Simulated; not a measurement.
A set of 12 reactions (group exchange), with CCSD(T)/CBS values in kJ/mol:

```json
{"reaction": "`CC[N](C)[Ge]([Cl])([Cl])[Cl]` + `CBr` → `[Cl][Ge]([Cl])([Cl])[Br]` + `CCN(C)C`", "ΔE": "-36.6"}
{"reaction": "`OC(=S)[SeH]` + `C=NC` → `C=NC[SeH]` + `OC=S`", "ΔE": "37.7"}
{"reaction": "`C=C(F)[SiH2][SeH]` + `CC(N)O` → `N[SiH2][SeH]` + `C=C(F)C(C)O`", "ΔE": "-82.6"}
{"reaction": "`O[SiH]([SiH3])N[SiH3]` + `BC` → `CB[SiH3]` + `O[SiH2]N[SiH3]`", "ΔE": "9.8"}
{"reaction": "`C[SiH](Cl)[SiH2]O` + GeH₄ → `C[SiH](Cl)[GeH3]` + `O[SiH3]`", "ΔE": "-21.6"}
{"reaction": "`OBCCCl` + `CC(C)[TeH]` → `OB[TeH]` + `CC(C)CCCl`", "ΔE": "-40.9"}
{"reaction": "`O=C[SiH2][SiH2][SiH3]` + `C/C=C(\\N)O` → `N[SiH2][SiH2][SiH3]` + `C/C=C(\\O)C=O`", "ΔE": "-95.6"}
{"reaction": "`[NH2][Al]([NH2])[NH2]` + `CCC` → `C[CH2][Al]([NH2])[NH2]` + CH₃NH₂", "ΔE": "138.0"}
{"reaction": "`[SiH3][Sb]([SiH3])[Cl]` + `N=CBO` → `N=C([SiH3])BO` + `[SiH3][SbH][Cl]`", "ΔE": "65.9"}
{"reaction": "`C#C[SiH2]F` + GeH₄ → `F[SiH2][GeH3]` + `C#C`", "ΔE": "32.7"}
{"reaction": "`C=C[SiH2]O[SiH2]F` + `C=CC=N` → `C=C[SiH2]O[SiH3]` + `C=CC(=N)F`", "ΔE": "177.3"}
{"reaction": "`OB(O)[Se]C(F)(F)F` + `Cc1ccsc1` → `OB(O)c1ccsc1` + `C[Se]C(F)(F)F`", "ΔE": "34.4"}
```

Computed with an electronic-structure code on PBE0-D4/def2-TZVP structures; ΔE is electronic, products minus reactants. CBS: MP2 limit from def2 TZ/QZ plus the TZ coupled-cluster correction, frozen cores. This one scheme is used for every species. Double bonds are as drawn, so ΔE can hold a change between cis and trans. DFT in def2-TZVPP. B3LYP here is the variant with VWN-RPA as its local correlation; programs differ in this. Elements past krypton have def2 core potentials. For Br, Ge, Sb, Se, Te outer-core shells are correlated without core-valence functions, which leaves a few kJ/mol of doubt a bond. Scalar relativity is left out up to krypton. Each species was taken in one conformer, which may not be the lowest.

Question: Give the mean, mean absolute and largest difference (level minus CCSD(T)/CBS, kJ/mol) for: PBE-D4, PBE0-D4, B3LYP-D4, ωB97M-V, r2SCAN, PBE0, B3LYP, MP2/def2-TZVPP, SCS-MP2/def2-TZVPP, CCSD/def2-TZVPP, HF/def2-QZVPP, SCS-MP2/def2-QZVPP, MP2/CBS(def2), CCSD/CBS(def2). (Estimate.)

Answer: the program gave:
```json
{"level": "PBE-D4", "mean": "-1.8", "mean absolute": "8.7", "largest": "-28.6"}
{"level": "PBE0-D4", "mean": "-1.7", "mean absolute": "6.9", "largest": "-21.8"}
{"level": "B3LYP-D4", "mean": "-1.0", "mean absolute": "3.9", "largest": "-15.3"}
{"level": "ωB97M-V", "mean": "-1.7", "mean absolute": "3.4", "largest": "-13.1"}
{"level": "r2SCAN", "mean": "-2.3", "mean absolute": "5.5", "largest": "-20.0"}
{"level": "PBE0", "mean": "-2.9", "mean absolute": "6.1", "largest": "-21.3"}
{"level": "B3LYP", "mean": "-3.1", "mean absolute": "4.9", "largest": "-14.5"}
{"level": "MP2/def2-TZVPP", "mean": "0.4", "mean absolute": "3.0", "largest": "8.6"}
{"level": "SCS-MP2/def2-TZVPP", "mean": "-0.3", "mean absolute": "2.7", "largest": "10.1"}
{"level": "CCSD/def2-TZVPP", "mean": "-1.4", "mean absolute": "2.1", "largest": "-7.1"}
{"level": "HF/def2-QZVPP", "mean": "-3.1", "mean absolute": "6.3", "largest": "-14.4"}
{"level": "SCS-MP2/def2-QZVPP", "mean": "0.4", "mean absolute": "2.8", "largest": "9.0"}
{"level": "MP2/CBS(def2)", "mean": "1.4", "mean absolute": "3.8", "largest": "6.6"}
{"level": "CCSD/CBS(def2)", "mean": "-0.4", "mean absolute": "1.2", "largest": "-2.2"}
```

The largest T1 diagnostic in the set is 0.018, for `OC=S` (customary mark 0.02).

CCSD(T)/CBS is a level of theory with its own doubt, and the functionals carry their triple-zeta basis error, so these figures describe this set and don't rank the functionals.

Wall times of runs on species here (4 to 17 atoms): PBE-D4/def2-TZVPP single point (47 runs), 0.4 to 20 s each on 2 to 4 threads, plus one NVIDIA H100 GPU for 6 of the runs; B3LYP-D4/def2-TZVPP single point (47 runs), 0.45 to 21 s each on 2 to 4 threads, plus one NVIDIA H100 GPU for 6 of the runs; wB97M-V/def2-TZVPP single point (47 runs), 1.1 to 28 s each on 2 to 4 threads, plus one NVIDIA H100 GPU for 6 of the runs; MP2/def2-QZVPP single point (41 runs), 4.2 to 56 s each on 2 to 4 threads, plus one NVIDIA H100 GPU for 6 of the runs; PBE0-D4/def2-TZVP relaxation (47 runs), 2.4 s to 2.3 min each on 2 to 4 threads, plus one NVIDIA H100 GPU for 7 of the runs; PBE0-D4/def2-TZVP vibrational analysis (34 runs), 6 s to 4.4 min each on 2 to 4 threads, plus one NVIDIA H100 GPU for 3 of the runs. They ran on various AMD EPYC, Arm Neoverse and Intel Xeon processors (where recorded). Some hosts and some GPUs were shared, and the program was a development build.
